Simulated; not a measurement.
Born–Oppenheimer molecular dynamics of GeH3N (5 atoms, charge 0, multiplicity 1). It starts from a relaxed structure.

These are results of an electronic-structure code, RKS PBE/def2-SVP, not measurements.

- ensemble: NVE (velocity Verlet)
- time step: 0.25 fs
- steps asked: 250
- starting velocities drawn for: 200 K
- seed: 769360

Frames 5 fs apart, positions in Å, forces in eV/Å.

Velocities at 0.0 fs (Å/ps):

```
N -0.49 1.76 -4.24
Ge 0.06 -0.19 0.24
H 7.10 10.56 18.85
H -3.62 -10.83 20.41
H -1.04 -10.55 2.10
```

```xyz
5
Properties=species:S:1:pos:R:3:forces:R:3 time_fs=0.0 energy_less_start_eV=0.000 T=200
N -0.086 -0.602 0.097 0.02 -0.01 0.01
Ge 1.005 0.864 0.264 0.00 0.00 0.00
H 0.184 -1.517 0.471 -0.01 0.00 -0.01
H -1.002 -0.632 -0.359 -0.01 0.00 0.00
H -0.051 1.814 -0.515 0.00 0.00 0.00
5
Properties=species:S:1:pos:R:3:forces:R:3 time_fs=5.0 energy_less_start_eV=0.028 T=128
N -0.085 -0.595 0.079 -0.07 -0.37 0.32
Ge 1.006 0.863 0.266 -0.05 0.04 -0.08
H 0.210 -1.455 0.554 -0.10 -0.08 -0.13
H -1.049 -0.682 -0.274 0.26 0.16 -0.01
H -0.061 1.774 -0.511 -0.05 0.25 -0.10
5
Properties=species:S:1:pos:R:3:forces:R:3 time_fs=10.0 energy_less_start_eV=0.060 T=45
N -0.084 -0.594 0.066 0.39 -0.45 0.70
Ge 1.006 0.863 0.266 -0.28 0.30 -0.30
H 0.217 -1.412 0.609 -0.09 -0.16 -0.19
H -1.061 -0.697 -0.205 -0.19 0.20 -0.25
H -0.076 1.786 -0.524 0.17 0.12 0.04
5
Properties=species:S:1:pos:R:3:forces:R:3 time_fs=15.0 energy_less_start_eV=0.056 T=56
N -0.079 -0.601 0.064 -0.32 -0.20 0.43
Ge 1.005 0.863 0.266 -0.21 0.34 -0.31
H 0.203 -1.412 0.621 -0.05 -0.25 -0.13
H -1.081 -0.664 -0.180 0.40 0.15 -0.10
H -0.055 1.826 -0.528 0.18 -0.05 0.11
5
Properties=species:S:1:pos:R:3:forces:R:3 time_fs=20.0 energy_less_start_eV=0.036 T=108
N -0.076 -0.610 0.070 0.31 0.05 0.48
Ge 1.004 0.864 0.265 0.24 -0.01 -0.01
H 0.175 -1.457 0.595 -0.08 0.03 -0.19
H -1.058 -0.602 -0.190 -0.33 -0.06 -0.24
H 0.001 1.859 -0.511 -0.14 -0.01 -0.05
5
Properties=species:S:1:pos:R:3:forces:R:3 time_fs=25.0 energy_less_start_eV=0.040 T=98
N -0.072 -0.618 0.084 -0.70 0.59 -0.16
Ge 1.003 0.865 0.264 0.48 -0.20 0.18
H 0.134 -1.512 0.534 0.06 -0.06 0.00
H -1.053 -0.553 -0.242 0.44 -0.24 0.06
H 0.026 1.887 -0.502 -0.28 -0.08 -0.09
5
Properties=species:S:1:pos:R:3:forces:R:3 time_fs=30.0 energy_less_start_eV=0.038 T=103
N -0.075 -0.618 0.096 0.09 0.21 0.09
Ge 1.004 0.866 0.264 0.27 -0.10 0.10
H 0.103 -1.561 0.464 0.17 0.27 -0.01
H -1.006 -0.552 -0.301 -0.45 -0.09 -0.24
H -0.007 1.892 -0.509 -0.08 -0.28 0.06
5
Properties=species:S:1:pos:R:3:forces:R:3 time_fs=35.0 energy_less_start_eV=0.024 T=137
N -0.082 -0.613 0.107 -0.76 0.31 -0.55
Ge 1.006 0.866 0.264 0.03 -0.10 0.05
H 0.115 -1.571 0.401 0.26 -0.01 0.16
H -0.994 -0.579 -0.387 0.44 -0.03 0.27
H -0.061 1.836 -0.505 0.04 -0.16 0.07
5
Properties=species:S:1:pos:R:3:forces:R:3 time_fs=40.0 energy_less_start_eV=0.025 T=135
N -0.097 -0.605 0.113 0.59 -0.20 0.11
Ge 1.007 0.866 0.264 -0.12 -0.23 0.08
H 0.179 -1.562 0.368 0.02 0.21 0.07
H -0.944 -0.610 -0.442 -0.47 0.02 -0.18
H -0.110 1.746 -0.487 -0.01 0.21 -0.07
5
Properties=species:S:1:pos:R:3:forces:R:3 time_fs=45.0 energy_less_start_eV=0.058 T=51
N -0.106 -0.598 0.116 0.11 -0.07 -0.38
Ge 1.009 0.865 0.264 -0.44 -0.08 -0.06
H 0.252 -1.525 0.354 -0.15 -0.16 0.06
H -0.939 -0.639 -0.497 0.33 -0.01 0.42
H -0.155 1.701 -0.483 0.16 0.33 -0.03
5
Properties=species:S:1:pos:R:3:forces:R:3 time_fs=50.0 energy_less_start_eV=0.065 T=31
N -0.110 -0.593 0.117 0.97 -0.28 0.21
Ge 1.009 0.864 0.264 -0.62 0.14 -0.18
H 0.287 -1.510 0.353 -0.24 -0.06 0.03
H -0.914 -0.671 -0.496 -0.43 0.02 -0.14
H -0.163 1.728 -0.485 0.33 0.18 0.07
5
Properties=species:S:1:pos:R:3:forces:R:3 time_fs=55.0 energy_less_start_eV=0.034 T=114
N -0.102 -0.593 0.117 -0.03 -0.36 -0.42
Ge 1.007 0.863 0.263 -0.25 0.15 -0.02
H 0.271 -1.516 0.362 -0.08 -0.03 0.09
H -0.936 -0.694 -0.485 0.23 0.18 0.34
H -0.101 1.799 -0.472 0.13 0.06 0.01
```

Of the whole run (62 fs, mean temperature of the second half 105 K): The conserved energy stayed within 0.0084 meV per atom of its start (net change 0.005 meV per atom), so the integration is sound. The temperature averaged 0.52 of the 200 K drawn at the start: a run that starts near a minimum puts about half its kinetic energy into the potential. A run of 0.062 ps of so small a system gives no equilibrium averages.

The run took 2.6 min on 1 thread of Arm Neoverse V2, with other jobs on the host, peak memory 0.084 GiB.
